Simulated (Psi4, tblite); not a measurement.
Two rigid molecules brought together: CHF3 ··· C3H9Al (SMILES FC(F)F and [CH3][Al]([CH3])[CH3]). Monomers: optimised at B3LYP-D3(BJ) (def2-TZVP and def2-SVP), held rigid. Orientation: lowest of the rigid-body minima from ten starts at GFN2-xTB. Only R, the distance of the centres of mass, is varied, so the lowest point isn't the relaxed dimer.

Levels of theory: GFN2-xTB (tblite); SAPT0/jun-cc-pVDZ, frozen core (Psi4).

Interaction energies in kJ/mol:

| R / Å | GFN2-xTB |
|---|---|
| 2.81 | 14.60 |
| 2.95 | -4.36 |
| 3.21 | -19.41 |
| 3.38 | -21.44 |
| 3.57 | -20.25 |
| 3.78 | -17.28 |
| 4.08 | -12.92 |
| 4.37 | -9.47 |
| 4.90 | -5.19 |
| 5.59 | -2.44 |
| 6.55 | -0.96 |
| 7.89 | -0.33 |

Task: Predict the corresponding SAPT0/jun-cc-pVDZ column.

Result: 2.81: 69.95; 2.95: 40.06; 3.21: 11.35; 3.38: 2.90; 3.57: -1.68; 3.78: -3.57; 4.08: -3.75; 4.37: -3.01; 4.90: -1.62; 5.59: -0.62; 6.55: -0.13; 7.89: 0.02 (kJ/mol).
